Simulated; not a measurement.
`BOB[SiH2][AlH2]` + `C[SiH2]BN` → `C[SiH2]B[NH][AlH2]` + `BOB[SiH3]`  (cleavage of the Al–Si bond)

Computed with an electronic-structure code on PBE0-D4/def2-TZVP structures; ΔE is electronic, products minus reactants. CCSD(T)/CBS is the MP2 limit (def2-TZVPP, def2-QZVPP) plus CCSD(T) − MP2 in def2-TZVPP, frozen cores. DFT in def2-TZVPP. Each species was taken in one conformer, which may not be the lowest.

(1) Is it downhill or uphill in electronic energy at CCSD(T)/CBS, and by how much? (An estimate is asked.)

(2) What do these levels give: PBE-D4, r2SCAN-D4, PBE0-D4, ωB97X-V, B2PLYP, PBE, PBE0, HF/def2-TZVPP, CCSD(T)/def2-TZVPP, HF/CBS(def2), MP2/CBS(def2), CCSD/CBS(def2)? (Estimate.)

Largest T1 diagnostic among the species: 0.017.

Results:

(1) The calculation gave: Downhill: ΔE = -55.5 kJ/mol.

(2) The program gave: PBE-D4 -19.5, r2SCAN-D4 -37.7, PBE0-D4 -31.9, ωB97X-V -53.1, B2PLYP -52.9, PBE -16.6, PBE0 -29.4, HF/def2-TZVPP -73.9, CCSD(T)/def2-TZVPP -57.4, HF/CBS(def2) -75.0, MP2/CBS(def2) -64.4, CCSD/CBS(def2) -58.2 kJ/mol.

From PBE to PBE0 (25 % exact exchange), in def2-TZVPP and without D4, ΔE moves by −12.8 kJ/mol. In def2-TZVPP, CCSD(T) changes the Hartree–Fock value by +16.5 kJ/mol (the triples alone add +2.7 kJ/mol) and MP2 changes it by +7.6 kJ/mol.

Wall times of runs on species here (10 to 14 atoms): PBE-D4/def2-TZVPP single point (4 runs), 2.4 to 3.8 s each; CCSD(T)/def2-TZVPP single point (4 runs), 78 s to 13 min each. They ran on 2 to 4 threads of Arm Neoverse V1 or Arm Neoverse V2. The hosts were shared, and the program was a development build.
